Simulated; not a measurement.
Program: an electronic-structure code. Geometries: PBE0-D4/def2-TZVP. ΔE: electronic, gas phase. CCSD(T)/CBS adds triple-zeta CCSD(T) − MP2 to the extrapolated MP2 energy (def2 sets, frozen cores). Functionals use def2-TZVPP. B3LYP here is the variant with VWN-RPA as its local correlation; programs differ in this. Elements past krypton have def2 core potentials. For Br, In, Zr outer-core shells are correlated without core-valence functions, which leaves a few kJ/mol of doubt a bond. Scalar relativity is left out up to krypton. Each species was taken in one conformer, which may not be the lowest.

Reaction (redistribution): `C[N](C)[Zr]([Cl])([N](C)C)[N](C)C` + `[OH][In]([Cl])[Br]` → `C[N](C)[Zr]([Cl])([Br])[N](C)C` + `C[N](C)[In]([OH])[Cl]`

`C[N](C)[Zr]([Cl])([N](C)C)[N](C)C`:

Z-matrix (Å, degrees):
```
Zr
Cl 1 2.416
N 1 2.023 2 110.8
N 1 2.023 2 110.8 3 120.0
C 1 2.911 2 94.2 3 142.1
C 1 2.916 2 94.2 3 22.0
N 1 2.023 2 110.8 3 -120.0
C 1 3.187 2 119.4 3 -138.9
C 1 3.186 2 119.4 3 -19.0
C 1 3.188 2 119.2 3 101.1
C 1 2.914 2 94.2 3 -97.9
H 5 1.099 1 71.3 2 52.7
H 5 1.100 1 126.8 2 150.4
H 5 1.099 1 123.8 2 -45.3
H 6 1.099 1 71.5 2 52.5
H 6 1.100 1 126.7 2 150.3
H 6 1.099 1 123.8 2 -45.6
H 8 1.100 1 124.3 2 137.2
H 8 1.092 1 83.1 2 -116.1
H 8 1.100 1 121.2 2 -9.1
H 9 1.100 1 121.3 2 -9.1
H 9 1.092 1 83.0 2 -116.1
H 9 1.100 1 124.3 2 137.2
H 10 1.100 1 124.3 2 137.4
H 10 1.092 1 83.1 2 -115.9
H 10 1.100 1 121.2 2 -8.8
H 11 1.099 1 123.8 2 -45.5
H 11 1.099 1 71.4 2 52.5
H 11 1.100 1 126.8 2 150.3
```

`[OH][In]([Cl])[Br]`:

Z-matrix (Å, degrees):
```
In
O 1 1.962
Br 1 2.427 2 120.5
Cl 1 2.310 2 118.2 3 -180.0
H 2 0.962 1 111.6 3 -180.0
```

`C[N](C)[Zr]([Cl])([Br])[N](C)C`:

Cartesian coordinates in Å:
```
C 1.897 0.682 0.793
N 0.533 0.723 1.251
C 0.383 1.325 2.558
Zr -1.202 0.096 0.480
Cl -2.680 1.945 0.306
Br -2.045 -1.761 2.006
N -0.754 -0.639 -1.323
C 0.055 -1.838 -1.300
C -1.131 -0.215 -2.648
H 2.532 0.105 1.480
H 2.322 1.692 0.720
H 1.955 0.221 -0.194
H 0.937 0.768 3.325
H 0.730 2.367 2.564
H -0.670 1.336 2.871
H -0.473 -2.689 -1.748
H 1.000 -1.694 -1.842
H 0.307 -2.124 -0.271
H -1.742 0.689 -2.603
H -0.246 0.004 -3.260
H -1.710 -0.992 -3.165
```

`C[N](C)[In]([OH])[Cl]`:

Cartesian coordinates in Å:
```
C -1.489 -0.182 0.533
N -0.160 0.259 0.193
C 0.176 1.561 0.708
In 1.097 -0.840 -0.880
O 0.608 -2.620 -1.570
Cl 3.222 -0.025 -1.358
H -2.253 0.508 0.143
H -1.697 -1.171 0.120
H -1.627 -0.239 1.623
H 1.190 1.848 0.424
H 0.117 1.586 1.806
H -0.509 2.333 0.327
H 1.326 -3.018 -2.068
```

**Question.** Is it downhill or uphill in electronic energy at CCSD(T)/CBS, and by how much? (An estimate is asked.)

**Answer.** The program gave: Uphill: ΔE = +10.9 kJ/mol.

**Question.** What do these levels give: PBE-D4, r2SCAN-D4, PBE0-D4, B2PLYP, PBE, B3LYP, SCS-MP2/def2-TZVPP, CCSD/def2-TZVPP, CCSD(T)/def2-TZVPP, HF/def2-QZVPP, SCS-MP2/def2-QZVPP, CCSD/CBS(def2)? (Best estimate.)

**Answer.** The calculation gave: PBE-D4 21.1, r2SCAN-D4 19.3, PBE0-D4 20.1, B2PLYP 12.9, PBE 16.9, B3LYP 15.7, SCS-MP2/def2-TZVPP 9.9, CCSD/def2-TZVPP 14.4, CCSD(T)/def2-TZVPP 14.3, HF/def2-QZVPP 16.3, SCS-MP2/def2-QZVPP 8.0, CCSD/CBS(def2) 11.1 kJ/mol.

Largest T1 diagnostic among the species: 0.015.

The D4 term adds +5.3 kJ/mol with B3LYP and +3.9 kJ/mol with PBE0; it sums over pairs of atoms, weighted by their polarisabilities, and B3LYP, whose exchange is more repulsive, gets the larger term.

Wall-clock times of runs on species here (5 to 29 atoms): PBE-D4/def2-TZVPP single point (4 runs), 2.2 to 7 s each on 2 to 11 threads, plus one NVIDIA H100 GPU for 3 of the runs; PBE0-D4/def2-TZVPP single point (4 runs), 1.7 to 4.9 s each on 2 to 11 threads, plus one NVIDIA H100 GPU for 3 of the runs; r2SCAN-D4/def2-TZVPP single point (4 runs), 2.4 to 7 s each on 2 to 11 threads, plus one NVIDIA H100 GPU for 3 of the runs; PBE0-D4/def2-TZVP relaxation (4 runs), 26 s to 1.7 min each on 2 to 11 threads, plus one NVIDIA H100 GPU for 3 of the runs; CCSD(T)/def2-TZVPP single point (4 runs), 5 s to 2.1 min each on 2 to 11 threads, plus one NVIDIA H100 GPU for 3 of the runs; PBE0-D4/def2-TZVP vibrational analysis, 98 s on 4 threads. The processor was AMD EPYC 7R13 (where recorded). Some hosts and some GPUs were shared, and the program was a development build.
